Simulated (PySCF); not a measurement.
Bonds: Ni1-C2 1.787 Å, Ni1-C4 1.815 Å, Ni1-C6 1.817 Å, Ni1-C8 1.817 Å, C2-S3 1.542 Å, C4-O5 1.138 Å, C6-O7 1.138 Å, C8-O9 1.138 Å.

Fast rotation and ring inversion assumed for equivalent nuclei, a single conformation, no relativistic terms, gas phase. Structure optimised with PBE0-D3(BJ)/def2-SVP; shielding tensors at B3LYP/pcSseg-1 (pcSseg-2 on Ni) (GIAO); PySCF 2.14.0 with density-fitted response routines.

Referencing at the same level of theory: 13C against TMS; 61Ni vs Ni(CO)4; 33S against CS2; 17O vs H2O.

```json
{"atoms": "S3", "nucleus": "33S", "count": "1", "δ (ppm)": "?"}
{"atoms": "O5/O7/O9", "nucleus": "17O", "count": "3", "δ (ppm)": "415.6"}
{"atoms": "C2", "nucleus": "13C", "count": "1", "δ (ppm)": "354.5"}
{"atoms": "C4/C6/C8", "nucleus": "13C", "count": "3", "δ (ppm)": "205.8"}
{"atoms": "Ni1", "nucleus": "61Ni", "count": "1", "δ (ppm)": "?"}
```

Task: Estimate the values marked ?.

Result: 
- Ni1: 266 ppm, Ni bonded to 4 C
- S3: 413 ppm, sulfur bonded to C

Shifts are as computed, not scaled to solution data. Of 1309 compounds with measured shifts, 239 miss one by over three times the rms of a fit or turn the order of signals round; such compounds aren't used in these exercises. Unscaled 17O shifts of doubly bonded oxygen tend to come out too high, by tens of ppm or more. Experimental scales use liquid or dissolved standards, which lie at an offset from isolated H2O (liquid H2O: subtract about 36 ppm).

The B3LYP/pcSseg-1 Ni:pcSseg-2 NMR shielding run behind this (9 atoms in its input) took 48 s (wall time) on one thread of Arm Neoverse V1, with a peak memory of 1.1 GiB. The host was shared with other jobs, which can slow a run.
